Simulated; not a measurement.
Correlation energies from several functionals, in hartree. Species: Gd3+ [Xe] 4f7; Lr+ [Rn] 5f14 7s2; Mo [Kr] 4d5 5s1; Al+ [Ne] 3s2. Calculated with a radial shooting solver on a logarithmic mesh with Libxc functionals: non-relativistic Kohn-Sham, exchange-only B88, spin-polarised, spherical densities, point nucleus. Every spin shell is full or empty, so the densities are truly spherical. Functionals are evaluated on that one density, not self-consistently.

| functional | Gd3+ | Lr+ | Mo | Al+ |
|---|---|---|---|---|
| PW92 | -6.1708 | -11.047 | -3.8119 | -0.93031 |
| VWN5 | -6.1973 | -11.090 | -3.8295 | -0.93471 |
| PZ | -6.1636 | -11.062 | -3.8048 | -0.92790 |
| Wigner | -3.2264 | -5.5399 | -2.0708 | -0.61564 |
| PBE | -3.5179 | -6.6537 | -2.0778 | -0.42186 |
| P86 | -3.9706 | -7.4496 | -2.3594 | -0.47990 |
| TPSS | -3.5191 | -6.6511 | -2.0741 | -0.42656 |
| SCAN | -3.5441 | -6.7291 | -2.0843 | -0.42579 |
| r2SCAN | -3.5610 | -6.7336 | -2.1019 | -0.42926 |
| Tao-Mo | -3.4233 | -6.5356 | -1.9947 | -0.38197 |

Run times: 4 timed runs behind this took 0.13 to 0.4 s of wall time each, on one thread (processor not recorded).
